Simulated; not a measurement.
All-electron atom: Cm IV in [Rn] 5f7.

Calculated with a radial shooting solver on a logarithmic mesh with Libxc functionals: scalar-relativistic Kohn-Sham, SCAN, spin-polarised, spherical densities, finite nucleus; open shells are filled with parallel spins first (spin-orbit coupling, left out, can overturn this in heavy ions); meta-GGA in the generalised Kohn-Sham scheme; Fermi nuclear charge, rms radius 5.8153 fm.

Energy parts (eV):
total: -849070.37
kinetic: 1016093.69
electron-nucleus: -2162818.38
Hartree: 311557.25
exchange-correlation: -13902.94

Orbitals (lengths in bohr, moments of r in powers of bohr; <r^-3> diverges for s and p1/2):
| orbital | occ. | eigenvalue (eV) | <r^-3> |
|---|---|---|---|
| 1s down | 1 | -128861.5 | - |
| 1s up | 1 | -128861.5 | - |
| 2s up | 1 | -24556.04 | - |
| 2s down | 1 | -24555.98 | - |
| 2p up | 3 | -20094.02 | 57080 |
| 2p down | 3 | -20093.96 | 57080 |
| 3s up | 1 | -6322.661 | - |
| 3s down | 1 | -6321.905 | - |
| 3p up | 3 | -5092.002 | 14090 |
| 3p down | 3 | -5091.135 | 14090 |
| 3d up | 5 | -4088.299 | 1500 |
| 3d down | 5 | -4087.523 | 1500 |
| 4s up | 1 | -1680.196 | - |
| 4s down | 1 | -1679.566 | - |
| 4p up | 3 | -1277.494 | 3792 |
| 4p down | 3 | -1276.929 | 3790 |
| 4d up | 5 | -893.9346 | 371.9 |
| 4d down | 5 | -893.2408 | 371.8 |
| 4f up | 7 | -497.8363 | 84.46 |
| 4f down | 7 | -496.7345 | 84.46 |
| 5s up | 1 | -402.9003 | - |
| 5s down | 1 | -400.1323 | - |
| 5p up | 3 | -276.5191 | 930.5 |
| 5p down | 3 | -272.9383 | 938.8 |
| 5d up | 5 | -148.2814 | 76.47 |
| 5d down | 5 | -143.8723 | 77.10 |
| 6s up | 1 | -80.8749 | - |
| 6s down | 1 | -78.8214 | - |
| 6p up | 3 | -50.7887 | 148.9 |
| 6p down | 3 | -48.8093 | 146.9 |
| 5f up | 7 | -32.2862 | 8.811 |

The highest occupied level is 5f up at -32.286 eV. Summed over all electrons, <r^2> = 50.17 bohr^2, which gives a Langevin (diamagnetic) susceptibility term of -39.7 x 10^-6 cm^3/mol. The density falls to 0.001 e/bohr^3 at r = 3.42 bohr. For comparison, the ionisation energy in NIST's Atomic Spectra Database is 37.7 eV (semi-empirical). In exact Kohn-Sham theory the highest level is minus the ionisation energy, but local and semilocal functionals leave it too shallow, through self-interaction and a potential that decays too fast; potentials with the right tail come closer. The electron density at the nucleus is 9.646e+06 e/bohr^3 (large components only). The spin density at the nucleus is -14.35 e/bohr^3 (1s 0.21, 2s -5.46, 3s -27.38, 4s 25.07, 5s -76.64, 6s 69.86). Spin moment in Bohr magnetons: 7.

Empty levels of this run are not shown, since the potential may be unsettled where no density lies.

Run time: the calculation behind this took 0.35 s (wall time) on one thread (processor not recorded).
